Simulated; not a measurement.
Results of a calculation; reference values are marked as such.
Pu VII, 88 electrons, occupied as [Rn] 7s2 (not the ground configuration).

Code: a radial shooting solver on a logarithmic mesh with Libxc functionals. Model: scalar-relativistic Kohn-Sham, BLYP, spin-unpolarised, spherical densities, point nucleus.

Energy parts (Ry):
part                        energy
total                  -59126.1565
kinetic                 70320.5066
electron-nucleus      -149756.0397
Hartree                 21285.2695
exchange-correlation     -975.8930

Orbitals (lengths in bohr, moments of r in powers of bohr; r(max) is where P^2 peaks; r(90%) holds 90 % of the orbital's charge):
| orbital | occ. | eigenvalue (Ry) | <r^4> | r(max) | r(90%) | <r> |
|---|---|---|---|---|---|---|
| 1s | 2 | -9005.099 | 1.737e-07 | 0.007795 | 0.0245 | 0.01320 |
| 2s | 2 | -1703.672 | 0.00002355 | 0.04666 | 0.0867 | 0.05542 |
| 2p | 6 | -1404.458 | 0.00002199 | 0.04016 | 0.0851 | 0.05200 |
| 3s | 2 | -438.7932 | 0.0008300 | 0.1323 | 0.210 | 0.1431 |
| 3p | 6 | -356.2385 | 0.001009 | 0.1357 | 0.221 | 0.1479 |
| 3d | 10 | -287.3204 | 0.0007812 | 0.1110 | 0.208 | 0.1347 |
| 4s | 2 | -118.7309 | 0.01657 | 0.2942 | 0.442 | 0.3090 |
| 4p | 6 | -91.79685 | 0.02331 | 0.3156 | 0.482 | 0.3340 |
| 4d | 10 | -65.62896 | 0.02906 | 0.3184 | 0.511 | 0.3460 |
| 4f | 14 | -38.21226 | 0.03212 | 0.2752 | 0.525 | 0.3400 |
| 5s | 2 | -32.23325 | 0.2835 | 0.6068 | 0.895 | 0.6357 |
| 5p | 6 | -23.72616 | 0.4599 | 0.6744 | 1.01 | 0.7136 |
| 5d | 10 | -14.94779 | 0.8533 | 0.7547 | 1.19 | 0.8208 |
| 6s | 2 | -9.77451 | 4.835 | 1.234 | 1.82 | 1.299 |
| 6p | 6 | -7.30385 | 9.016 | 1.425 | 2.13 | 1.514 |
| 6d | 0 | -4.76997 | 22.84 | 1.756 | 2.69 | 1.896 |
| 7s | 2 | -4.12191 | 65.71 | 2.447 | 3.48 | 2.517 |
| 7p | 0 | -3.32112 | 119.9 | 2.859 | 4.05 | 2.925 |

The highest occupied level is 7s at -56.081 eV. The configuration is held as typed, so some empty levels lie below it. Summed over all electrons, <r^2> = 49.65 bohr^2, which gives a Langevin (diamagnetic) susceptibility term of -39.3 x 10^-6 cm^3/mol. The density falls to 0.001 e/bohr^3 at r = 3.89 bohr.

Cost: the run behind this took 0.18 s on one thread of Arm Neoverse V2. The host was shared with other jobs, which can slow a run.
